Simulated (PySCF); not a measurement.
**Polarisability and C₆ of Ra⁺ (radium, charge +1)**

[Rn] 7s1, 2S determinant. Computed with PySCF 2.14 in aug-cc-pVTZ-X2C, with the spin-free X2C one-electron Hamiltonian (Gaussian nucleus). Coupled (time-dependent) response in atomic units; α is the mean over directions.

```tsv
method	mean α (bohr³)	C₆ (like pair)	S(−4)
UHF	143.7	1761	14560
```

S(−4) is the Cauchy moment in α(ω) = α(0) + S(−4) ω² + …

α(iu) at UHF:

| u (hartree) | α(iu) (bohr³) |
| --- | --- |
| 0 | 143.7 |
| 0.0500 | 115.2 |
| 0.100 | 74.74 |
| 0.200 | 36.36 |
| 0.300 | 23.42 |
| 0.500 | 14.08 |
| 0.750 | 9.286 |
| 1.00 | 6.658 |
| 1.50 | 3.916 |
| 2.00 | 2.596 |
| 3.00 | 1.406 |
| 5.00 | 0.6106 |

A single London oscillator, α(iu) = α/(1 + u²/ω²), gives C₆ = (3/4) ω α². Matching the computed C₆ needs ω = 4 × 1761 / (3 × 143.7²) = 0.114 hartree.

For an ion, C₆ is the dispersion term alone; charge-induced terms of lower order in 1/R come first.

Spin-orbit coupling, which splits the p, d and f shells strongly at this Z, is absent.
